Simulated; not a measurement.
**Abstraction of H: C4H10 + C2H5Se → C4H9 + C2H6Se**

Species: C4H10 (butane) `CCCC`, singlet; C2H5Se `CC[Se]`, doublet; C4H9 (1-butyl radical) `[CH2]CCC`, doublet; C2H6Se `CC[SeH]`, singlet. A radical takes H: the energy is the difference in strength between the C–H bond broken and the Se–H bond made.

Shapes, held fixed at every level: PBE0-D4/def2-TZVP. Flexible molecules stand in one conformer, not always the lowest. Programs: an electronic-structure code. The zero-point and thermal change to 298 K, harmonic and unscaled (PBE0-D4/def2-TZVP), is -14.0 kJ/mol.

```json
{"level": "MP2/def2-TZVPP", "kind": "perturbation theory", "ΔH(298 K) (kJ/mol)": "+95.6", "less CCSD/def2-SVP": "-4.0"}
{"level": "HF/def2-SVP", "kind": "Hartree–Fock", "ΔH(298 K) (kJ/mol)": "+92.2", "less CCSD/def2-SVP": "-7.4"}
{"level": "HF/def2-TZVPP", "kind": "Hartree–Fock", "ΔH(298 K) (kJ/mol)": "+90.9", "less CCSD/def2-SVP": "-8.7"}
{"level": "r2SCAN-D4/def2-TZVPP", "kind": "meta-GGA", "ΔH(298 K) (kJ/mol)": "+77.7", "less CCSD/def2-SVP": "-21.9"}
{"level": "B3LYP-D4/def2-TZVPP", "kind": "global hybrid", "ΔH(298 K) (kJ/mol)": "+90.2", "less CCSD/def2-SVP": "-9.4"}
{"level": "PBE0-D4/def2-TZVPP", "kind": "global hybrid", "ΔH(298 K) (kJ/mol)": "+88.4", "less CCSD/def2-SVP": "-11.2"}
{"level": "wB97M-V/def2-TZVPP", "kind": "range-separated hybrid", "ΔH(298 K) (kJ/mol)": "+98.4", "less CCSD/def2-SVP": "-1.2"}
{"level": "CCSD/def2-SVP", "kind": "coupled cluster or CI", "ΔH(298 K) (kJ/mol)": "+99.6", "less CCSD/def2-SVP": "0.0"}
```

The highest level, CCSD/def2-SVP, gives ΔH(298 K) = +99.6 kJ/mol; the levels span +77.7 to +99.6. The column of differences is taken from that level and isn't an error. No measured value is set beside it here. Open shells run unrestricted. Relativity is left out for Se. Outer-core shells of Se are correlated in most correlated rows, in sets that cover them unevenly.

Cost: 28 timed runs behind this (inputs of 8 to 14 atoms) took 3 s to 3.1 min of wall time each (median 8.3 s), on 2 to 4 threads of Arm Neoverse V1 or Arm Neoverse V2 (where recorded), plus one NVIDIA H100 GPU for one of the runs. Of these: PBE0-D4/def2-TZVPP single point (4 runs), 3 to 8.5 s each on 2 to 4 threads; PBE0-D4/def2-TZVP vibrational analysis (4 runs), 90 s to 3.1 min each on 2 to 4 threads. This isn't a like-for-like benchmark. Some hosts and some GPUs were shared with other jobs. The program was a development build.
